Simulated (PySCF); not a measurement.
Method: PBE-D3(BJ)/def2-TZVP // B3LYP-D3(BJ)/def2-TZVP (PySCF). Gas-phase values, no solvent. 

Reference species (SMILES): `C(=CCl)=C` (neutral, multiplicity 1).

```yaml
dipole_moment: 1.63 D
```

Changed species: `C(=C)=CBr` (whole molecule; the reference has whole molecule).

### Question
Predict the effect on the dipole moment.

### Answer
the dipole moment is nearly the same.
